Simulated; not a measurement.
Program: an electronic-structure code.

The input (input.yaml):

```yaml
crystal:
  periodic: [false, false, false]
  atoms:
    - { symbol: Si, position_ang: [0.397516, 0.005997, 0.127024] }
    - { symbol: "N", position_ang: [0.765397, -0.064399, 1.772665] }
    - { symbol: H, position_ang: [0.070581, -0.15607, 2.51717] }
    - { symbol: H, position_ang: [1.702884, 0.151107, 2.11606] }
    - { symbol: H, position_ang: [1.654589, 0.080404, -0.666558] }
    - { symbol: F, position_ang: [-0.552473, 1.252455, -0.259713] }
    - { symbol: F, position_ang: [-0.487296, -1.269495, -0.307249] }
basis:
  gaussian: { orbitals: def2-SVP }
hamiltonian:
  xc: lda
neb:
  order_check: false
  images: 9
  f_tol: 0.05
  max_iterations: 8
  spring: -5.0
  final_atoms:
    - { symbol: Si, position_ang: [-0.00141583, -0.0435089, -0.55527233] }
    - { symbol: "N", position_ang: [1.18374649, -0.07835382, 1.14254208] }
    - { symbol: H, position_ang: [0.75495378, -0.82413137, 1.71801153] }
    - { symbol: H, position_ang: [0.97652237, 0.83878977, 1.57680728] }
    - { symbol: H, position_ang: [2.20214938, -0.21997839, 1.06668226] }
    - { symbol: F, position_ang: [-0.57041274, 1.39716781, 0.05340076] }
    - { symbol: F, position_ang: [-0.99434544, -1.06998611, 0.29722743] }
  initial_path:
    images:
      - { positions_ang: [[0.397516, 0.005997, 0.127024], [0.765397, -0.064399, 1.772665], [0.070581, -0.15607, 2.51717], [1.702884, 0.151107, 2.11606], [1.654589, 0.080404, -0.666558], [-0.552473, 1.252455, -0.259713], [-0.487296, -1.269495, -0.307249]] }
      - { positions_ang: [[0.31864712, 0.00533617, 0.10119694], [0.83921359, -0.05217403, 1.7523972], [0.10743563, -0.17976582, 2.45312988], [1.76424155, 0.17395175, 2.13398199], [1.65087773, 0.06420812, -0.47384351], [-0.59028028, 1.26248027, -0.31406207], [-0.53893733, -1.27403746, -0.35340143]] }
      - { positions_ang: [[0.23977823, 0.00467535, 0.07536989], [0.91303019, -0.03994907, 1.7321294], [0.14429025, -0.20346164, 2.38908976], [1.8255991, 0.1967965, 2.15190398], [1.64716646, 0.04801224, -0.28112902], [-0.62808757, 1.27250554, -0.36841115], [-0.59057866, -1.27857992, -0.39955386]] }
      - { positions_ang: [[0.16090935, 0.00401452, 0.04954283], [0.98684678, -0.0277241, 1.7118616], [0.18114488, -0.22715746, 2.32504964], [1.88695664, 0.21964124, 2.16982597], [1.64345518, 0.03181636, -0.08841453], [-0.66589485, 1.28253081, -0.42276022], [-0.64221999, -1.28312238, -0.44570629]] }
      - { positions_ang: [[0.08204047, 0.0033537, 0.02371578], [1.06066338, -0.01549914, 1.6915938], [0.21799951, -0.25085328, 2.26100952], [1.94831419, 0.24248599, 2.18774796], [1.63974391, 0.01562048, 0.10429996], [-0.70370214, 1.29255609, -0.4771093], [-0.69386132, -1.28766484, -0.49185871]] }
      - { positions_ang: [[0.00317158, 0.00269287, -0.00211128], [1.13447997, -0.00327417, 1.671326], [0.25485414, -0.2745491, 2.1969694], [2.00967174, 0.26533074, 2.20566995], [1.63603264, -0.0005754, 0.29701444], [-0.74150942, 1.30258136, -0.53145837], [-0.74550265, -1.29220729, -0.53801114]] }
      - { positions_ang: [[0.0022541, -0.00654748, -0.11274349], [1.14433327, -0.0182901, 1.56556921], [0.35487407, -0.38446556, 2.10117783], [1.80304187, 0.38002254, 2.07989742], [1.74925599, -0.044456, 0.45094801], [-0.70729009, 1.32149865, -0.41448655], [-0.79527121, -1.24776306, -0.37096343]] }
      - { positions_ang: [[0.00133662, -0.01578784, -0.2233757], [1.15418658, -0.03330603, 1.45981243], [0.45489399, -0.49438201, 2.00538626], [1.59641199, 0.49471435, 1.95412488], [1.86247933, -0.0883366, 0.60488157], [-0.67307075, 1.34041594, -0.29751472], [-0.84503977, -1.20331882, -0.20391571]] }
      - { positions_ang: [[0.00041913, -0.02502819, -0.33400791], [1.16403988, -0.04832196, 1.35405565], [0.55491392, -0.60429846, 1.90959468], [1.38978212, 0.60940616, 1.82835235], [1.97570268, -0.13221719, 0.75881513], [-0.63885141, 1.35933323, -0.18054289], [-0.89480832, -1.15887458, -0.036868]] }
      - { positions_ang: [[-0.00049835, -0.03426855, -0.44464012], [1.17389318, -0.06333789, 1.24829886], [0.65493385, -0.71421492, 1.81380311], [1.18315224, 0.72409796, 1.70257981], [2.08892603, -0.17609779, 0.9127487], [-0.60463208, 1.37825052, -0.06357107], [-0.94457688, -1.11443035, 0.13017971]] }
      - { positions_ang: [[-0.00141583, -0.0435089, -0.55527233], [1.18374649, -0.07835382, 1.14254208], [0.75495378, -0.82413137, 1.71801153], [0.97652237, 0.83878977, 1.57680728], [2.20214938, -0.21997839, 1.06668226], [-0.57041274, 1.39716781, 0.05340076], [-0.99434544, -1.06998611, 0.29722743]] }
```

Launched with:

```bash
$ dft run input.yaml --threads 1 --pin off --max-ram 2048MiB --backend cpu --events-out ev --progress --plain --runs-dir out
```

Problem. What happens when this is run?

Solution. The input was rejected before any iteration.

```
Error: invalid value for `neb.spring`: must be finite and > 0; got -5 eV/Å²
```

Run time: the LDA/def2-SVP path search behind this (7 atoms in its input) lasted 0.03 s of wall time on one thread of Arm Neoverse V1. The host was shared with other jobs. The program was a development build.
